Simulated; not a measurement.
Program: an electronic-structure code.

Input:

```yaml
crystal:
  lattice:
    - [7.67918, 0.0, 0.0]
    - [3.83959, 6.650365, 0.0]
    - [0.0, 0.0, 16.418765]
  atoms:
    - { symbol: H, position: [0.1666667, 0.1666667, 0.0609059] }
    - { symbol: H, position: [0.6666667, 0.1666667, 0.0609059] }
    - { symbol: H, position: [0.1666667, 0.6666667, 0.0609059] }
    - { symbol: H, position: [0.6666667, 0.6666667, 0.0609059] }
    - { symbol: Si, position: [0.1666667, 0.1666667, 0.1522648] }
    - { symbol: Si, position: [0.6666667, 0.1666667, 0.1522648] }
    - { symbol: Si, position: [0.1666667, 0.6666667, 0.1522648] }
    - { symbol: Si, position: [0.6666667, 0.6666667, 0.1522648] }
    - { symbol: Si, position: [-0.16567331, 0.33448618, 0.20021223] }
    - { symbol: Si, position: [0.333534, 0.33313846, 0.1956463] }
    - { symbol: Si, position: [-0.1666411, 0.83230178, 0.19908071] }
    - { symbol: Si, position: [0.33258021, 0.83361975, 0.19936551] }
    - { symbol: Si, position: [-0.17266971, 0.30574487, 0.3458425] }
    - { symbol: Si, position: [0.32745901, 0.32853201, 0.33786645] }
    - { symbol: Si, position: [-0.17086317, 0.84396718, 0.34373989] }
    - { symbol: Si, position: [0.30730635, 0.84327714, 0.34185198] }
    - { symbol: Si, position: [-0.00373951, -0.00938512, 0.41341939] }
    - { symbol: Si, position: [0.49201337, -0.00402223, 0.38650932] }
    - { symbol: Si, position: [-0.01985554, 0.49823295, 0.35496112] }
    - { symbol: Si, position: [0.48600213, 0.5054326, 0.38353862] }
    - { symbol: B, position: [0.46366859, 1.02390898, 0.50805133] }
    - { symbol: Cl, position: [0.2247988, 1.18945403, 0.54865269] }
    - { symbol: Cl, position: [0.48365682, 0.49967699, 0.51144123] }
    - { symbol: Cl, position: [0.66520602, 0.88355658, 0.57384986] }
basis:
  ecutwfc: 420.0
kpoints:
  mp_grid: { grid: [2, 2, 1] }
hamiltonian:
  xc: pbe
  dispersion: d3bj
  pseudopotentials: { kind: paw, paw: { folder: soft_1 } }
scf:
  occupations: { method: gaussian, width: 0.05 }
  lower_state_search: "off"
  max_iter: 69
neb:
  images: 3
  f_tol: 0.05
  max_iterations: 8
  order_check: false
  constraints: [{ sites: [0, 1, 2, 3, 4, 5, 6, 7] }]
  final_atoms:
    - { symbol: H, position: [0.16666666, 0.16666666, 0.06090592] }
    - { symbol: H, position: [0.66666664, 0.16666666, 0.06090592] }
    - { symbol: H, position: [0.16666666, 0.66666663, 0.06090592] }
    - { symbol: H, position: [0.66666664, 0.66666663, 0.06090592] }
    - { symbol: Si, position: [0.16666666, 0.16666666, 0.1522648] }
    - { symbol: Si, position: [0.66666664, 0.16666666, 0.1522648] }
    - { symbol: Si, position: [0.16666666, 0.66666663, 0.1522648] }
    - { symbol: Si, position: [0.66666664, 0.66666663, 0.1522648] }
    - { symbol: Si, position: [-0.16881854, 0.33449028, 0.20023167] }
    - { symbol: Si, position: [0.33331196, 0.33315554, 0.19572301] }
    - { symbol: Si, position: [-0.16612132, 0.83352478, 0.19936281] }
    - { symbol: Si, position: [0.33425056, 0.83227047, 0.19903507] }
    - { symbol: Si, position: [-0.13293319, 0.30541467, 0.34592392] }
    - { symbol: Si, position: [0.34423056, 0.32772594, 0.33801241] }
    - { symbol: Si, position: [-0.15097042, 0.84325158, 0.3418405] }
    - { symbol: Si, position: [0.32772483, 0.84355838, 0.34356736] }
    - { symbol: Si, position: [0.01376036, -0.01012407, 0.4131523] }
    - { symbol: Si, position: [0.51220494, -0.00444195, 0.38713519] }
    - { symbol: Si, position: [0.00859765, 0.50535395, 0.38347961] }
    - { symbol: Si, position: [0.52164944, 0.49768014, 0.35482089] }
    - { symbol: B, position: [0.51169326, 1.02353168, 0.50871882] }
    - { symbol: Cl, position: [1.01585994, 0.50030507, 0.51143968] }
    - { symbol: Cl, position: [0.44797262, 0.88508075, 0.57439886] }
    - { symbol: Cl, position: [0.58658661, 1.18778579, 0.54946422] }
  spring: -5.0
```

Run as:

```bash
$ dft run input.yaml --threads 2 --pin off --max-ram 5120MiB --backend cpu --events-out ev --progress --plain --runs-dir out
```

Task: Does this input run?

Result: The program refused the input.

```
Error: invalid value for `neb.spring`: must be finite and > 0; got -5 eV/Å²
```

Timing: the PBE-D3(BJ) path search behind this (24 atoms in its input) lasted 0.03 s of wall time on 2 threads of Arm Neoverse V1. The host was shared, so the time is rough. The program was a development build.
